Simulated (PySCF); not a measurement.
Predicted microwave data (PySCF 2.14.0, PBE0-D3(BJ)/def2-SVP geometry optimisation, gas phase) for one isomer of C6H9FO2:

- Rotational constants: A = 3692, B = 1194, C = 1141 MHz
- Dipole components: |μa| = 0.51 D, |μb| = 0.71 D, |μc| = 0.58 D
- Inertial defect: -117.43 u·Å²
- κ: -0.96

Question: Which candidate fits, each taken in the one conformer that was computed?
A. `[CH3:1][O:2][C@@:3]1([F:4])[CH:5]=[CH:6][O:7][CH2:8][CH2:9]1` with C1–O2–C3–F4 62°, O2–C3–C5–C6 141°, C5–C6–O7–C8 11°, C6–O7–C8–C9 -43°, O7–C8–C9–C3 60°
B. `C[C@@H]1O[C@@H](F)C12COC2`
C. `[F:1][C@@:2]1([CH:3]2[CH2:4][CH2:5]2)[CH2:6][O:7][CH2:8][O:9]1` with F1–C2–C3–C4 37°, C2–C3–C4–C5 -110°, F1–C2–C6–O7 109°, C2–C6–O7–C8 -16°, C6–O7–C8–O9 33°

Answer: C. It is F[C@@]1(C2CC2)COCO1, a near-prolate asymmetric top, point group C1. The candidates at the same level (rigid rotor, commonest isotopes):

```tsv
SMILES	A (MHz)	B (MHz)	C (MHz)	μa (D)	μb (D)	μc (D)	Δ (u·Å²)	point group	rotor
F[C@@]1(C2CC2)COCO1	3692	1194	1141	0.51	0.71	0.58	-117.43	C1	near-prolate asymmetric top
CO[C@@]1(F)C=COCC1	3245	1245	1141	0.31	1.54	0.96	-118.73	C1	near-prolate asymmetric top
C[C@@H]1O[C@@H](F)C12COC2	2100	1704	1112	0.14	2.05	0.15	-82.59	C1	asymmetric top
```

`C[C@@H]1O[C@@H](F)C12COC2` has A 43 % too low; `CO[C@@]1(F)C=COCC1` has A 12 % too low. No structure here is proved a minimum.

Run times: 3 timed runs behind this (PBE0-D3(BJ)/def2-SVP geometry optimisation; inputs of 18 atoms) needed 71 s to 9.5 min of wall time each, on one thread of various Arm Neoverse and Intel Xeon processors. The hosts were shared with other jobs.
